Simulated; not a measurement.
Results of a calculation; reference values are marked as such.
Question: All-electron atom: Hs6+ in [Rn] 5f14 6d2. Code: a radial shooting solver on a logarithmic mesh with Libxc functionals. Model: scalar-relativistic Kohn-Sham, BLYP, spin-unpolarised, spherical densities, point nucleus. Some entries of the table are withheld. Estimate them.

| orbital | occ. | eigenvalue (Ry) | <1/r> (bohr^-1) |
|---|---|---|---|
| 1s | 2 | -12880.53 | 173.9 |
| 2s | 2 | -2580.282 | 40.93 |
| 2p | 6 | -1977.031 | 29.84 |
| 3s | 2 | -687.6265 | 14.66 |
| 3p | 6 | (1) | 11.65 |
| 3d | 10 | -422.7241 | 10.56 |
| 4s | 2 | -195.7469 | 6.403 |
| 4p | 6 | -143.5241 | 5.268 |
| 4d | 10 | -104.1555 | 4.726 |
| 4f | 14 | -66.47678 | 4.376 |
| 5s | 2 | (2) | 3.009 |
| 5p | 6 | -35.42277 | 2.478 |
| 5d | 10 | -21.36705 | 2.105 |
| 6s | 2 | -13.04877 | 1.337 |
| 6p | 6 | -8.62633 | 1.042 |
| 5f | 14 | -8.46420 | 1.638 |
| 6d | 2 | (3) | 0.7693 |

Answer: 
(1) 3p eigenvalue (Ry): -526.0822
(2) 5s eigenvalue (Ry): -52.56332
(3) 6d eigenvalue (Ry): -5.12295

The run behind this took 0.22 s on one thread (processor not recorded).
